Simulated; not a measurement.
Geometry optimisation, RKS CAM-B3LYP/STO-3G.

The input (input.yaml):

```yaml
crystal:
  periodic: [false, false, false]
  atoms:
    - { symbol: Si, position_ang: [0.0, 0.0, 0.0] }
    - { symbol: O, position_ang: [0.0, 0.0, 1.68] }
    - { symbol: Si, position_ang: [-1.3147, -0.4067, 2.6436] }
    - { symbol: H, position_ang: [-2.239, -1.2403, 1.8804] }
    - { symbol: H, position_ang: [-0.8506, -1.1432, 3.8157] }
    - { symbol: H, position_ang: [-1.9987, 0.8095, 3.0733] }
    - { symbol: O, position_ang: [1.5842, 0.0, -0.5594] }
    - { symbol: C, position_ang: [2.3503, -1.1632, -0.836] }
    - { symbol: H, position_ang: [1.7187, -1.9052, -1.3675] }
    - { symbol: H, position_ang: [3.2179, -0.8926, -1.4733] }
    - { symbol: H, position_ang: [2.7141, -1.6023, 0.1163] }
    - { symbol: O, position_ang: [-0.7913, 1.3709, -0.5594] }
    - { symbol: C, position_ang: [-2.1512, 1.4177, -0.9653] }
    - { symbol: H, position_ang: [-2.7687, 0.8215, -0.2614] }
    - { symbol: H, position_ang: [-2.5023, 2.4707, -0.9639] }
    - { symbol: H, position_ang: [-2.2473, 0.9975, -1.9882] }
    - { symbol: C, position_ang: [-0.8808, -1.5259, -0.6227] }
    - { symbol: H, position_ang: [-1.3804, -2.0377, 0.2261] }
    - { symbol: H, position_ang: [-1.6409, -1.2332, -1.3768] }
    - { symbol: H, position_ang: [-0.1449, -2.2146, -1.0879] }
basis:
  gaussian: { orbitals: STO-3G }
hamiltonian:
  xc: cam_b3lyp
relax:
  f_tol: 0.02
  max_steps: 40
```

Launched with:

```bash
$ dft run input.yaml --threads 1 --pin off --max-ram 2048MiB --backend cpu --events-out ev --progress --plain --runs-dir out
```

Task: Where does it end, and by what steps?

Result: It did not converge within its limit. Limits of this set-up: minimal basis. After 39 steps the energy has fallen by 0.783 eV; H6 moved furthest, 2.60 Å.

```tsv
step	energy less start (eV)	largest force component (eV/Å)	accepted
0	0.0000	2.432	yes
2	-0.5377	0.342	yes
4	-0.6325	0.251	yes
6	-0.6688	0.193	yes
8	-0.6860	0.153	yes
10	-0.6927	0.090	yes
12	-0.6943	0.021	yes
14	-0.6957	0.042	yes
16	-0.6970	0.093	yes
18	-0.6995	0.231	yes
20	-0.7093	0.116	yes
22	-0.7202	0.181	yes
24	-0.7346	0.478	yes
26	-0.7528	0.046	yes
28	-0.7611	0.092	yes
30	-0.7560	0.536	no
32	-0.7740	0.098	yes
34	-0.7779	0.129	yes
36	-0.7809	0.074	yes
38	-0.7824	0.029	yes
39	-0.7827	0.042	yes
```

```xyz
20
Properties=species:S:1:pos:R:3
Si -0.390 -0.342 -0.271
O -0.740 -1.016 1.210
Si -0.651 -0.107 2.629
H -1.761 0.813 2.735
H -0.719 -1.046 3.720
H 0.577 0.648 2.732
O 1.230 0.168 -0.339
C 2.164 -0.934 -0.201
H 2.126 -1.651 -1.047
H 3.184 -0.508 -0.175
H 2.025 -1.518 0.734
O -1.155 1.163 -0.471
C -2.587 1.042 -0.672
H -3.113 0.547 0.172
H -2.999 2.064 -0.762
H -2.857 0.494 -1.598
C -0.844 -1.620 -1.554
H -1.891 -1.917 -1.460
H -0.691 -1.237 -2.567
H -0.236 -2.521 -1.441
```

Time of the run: 4.6 min on 1 thread of Arm Neoverse V2 (shared host), peak memory 0.21 GiB.
